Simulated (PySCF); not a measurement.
Level of theory: B3LYP-D3(BJ)/def2-TZVP // B3LYP-D3(BJ)/def2-SVP in PySCF. Gas-phase values, no solvent. B3LYP has the VWN-RPA correlation part, as in Gaussian. Delta-SCF ions had no search for a lower state. Excitations are Tamm–Dancoff values on a coarser integration grid. The basis has no diffuse functions, so Rydberg states are missing or too high.

Reference species (SMILES): `C[O][Ge]([F])([F])[F]` (neutral, multiplicity 1).

```json
{
  "LUMO": "-1.63 eV",
  "vertical ionisation energy (Delta-SCF)": "11.81 eV",
  "brightest of the four lowest singlets (TDA)": "7.14 eV",
  "HOMO–LUMO gap": "7.49 eV"
}
```

After one change: the LUMO drops by 0.77 eV; the vertical ionisation energy (Delta-SCF) goes up by 3.29 eV; the brightest of the four lowest singlets (TDA) increases by 2.03 eV; the HOMO–LUMO gap rises by 2.46 eV.

### Question
Name the change that produced these shifts. The new species is one of these.
(A) `C[O][Ge]([F])([O]C)[O]C`
(B) `C[O][Ge]([F])([F])[O]C` (C–O–Ge–F torsion 170°, F–Ge–O–C torsion 67°)
(C) `[F][Ge]([F])([F])[F]`

### Answer
C, `[F][Ge]([F])([F])[F]`
